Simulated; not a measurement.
`C[O][Al]([OH])[O][SiH3]` + `NCCO` → `OCCN[SiH3]` + `C[O][Al]([OH])[OH]`  (ligand exchange at the Si–O bond)

Isolated molecules relaxed with PBE0-D4/def2-TZVP; ΔE leaves out vibrations. CCSD(T)/CBS is the MP2 limit (def2-TZVPP, def2-QZVPP) plus CCSD(T) − MP2 in def2-TZVPP, frozen cores. This one scheme is used for every species. One conformer a species, not always the lowest.

```json
{"species": "`C[O][Al]([OH])[O][SiH3]`", "CCSD(T)/def2-SVP energy (Eh)": "-798.13509"}
{"species": "`NCCO`", "CCSD(T)/def2-SVP energy (Eh)": "-209.65616"}
{"species": "`OCCN[SiH3]`", "CCSD(T)/def2-SVP energy (Eh)": "-499.79859"}
{"species": "`C[O][Al]([OH])[OH]`", "CCSD(T)/def2-SVP energy (Eh)": "-507.96826"}
```

(1) Work out ΔE.

Largest T1 diagnostic among the species: 0.012.

Answers

(1) ΔE = (-499.79859) + (-507.96826) − (-798.13509) − (-209.65616) = 0.02440 Eh = +0.66 eV. CCSD(T)/CBS gives +0.66 eV.

In def2-TZVPP, CCSD(T) changes the Hartree–Fock value by −0.18 eV (the triples alone add −0.03 eV) and MP2 changes it by −0.19 eV. From BLYP to BHLYP (50 % exact exchange), in def2-TZVPP and without D4, ΔE moves by +0.09 eV. Leaving LDA and LC-ωPBE aside and taking each functional with its dispersion term where it has one, the values, not all of them listed here, spread over 0.21 eV, from revPBE-D4 to BHLYP-D4. LDA lies −0.06 eV from PBE without D4.

Wall times of runs on species here: PBE0-D4/def2-TZVP vibrational analysis (4 runs), 93 s to 4.9 min each. They ran on 2 to 4 threads of AMD EPYC 7R13 or Arm Neoverse V1 (where recorded), plus one NVIDIA H100 GPU for one of the runs. Some shared hosts and GPUs; development build.
